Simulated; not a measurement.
Coulomb parameter of the 6d shell of neutral bohrium in the model configuration [Rn] 5f14 6d6 7s1, as a second difference U = [E(n + 0.25) + E(n - 0.25) - 2 E(n)] / (0.25)^2 with all orbitals relaxed. "Bare": the charge of the atom changes with n. "Screened": the 7s shell takes up the change at fixed total charge, which measures U(6d,6d) + U(7s,7s) - 2 U(6d,7s). Calculated with a radial shooting solver on a logarithmic mesh with Libxc functionals: Dirac Kohn-Sham, PBE, spin-unpolarised, spherical densities, finite nucleus; open shells are shared between the two j in proportion to 2j + 1; Fermi nuclear charge, rms radius 5.97 fm (estimated from 0.836 A^(1/3) + 0.57 fm). Estimate both.

Answer. U(bare) = 7.222 eV, U(screened by 7s) = 0.244 eV. The step up makes a negative ion, whose loosely bound charge lowers the bare value.

Time and hardware: 5 timed runs behind this took 0.3 to 0.35 s of wall time each (median 0.32 s), on one thread (processor not recorded).
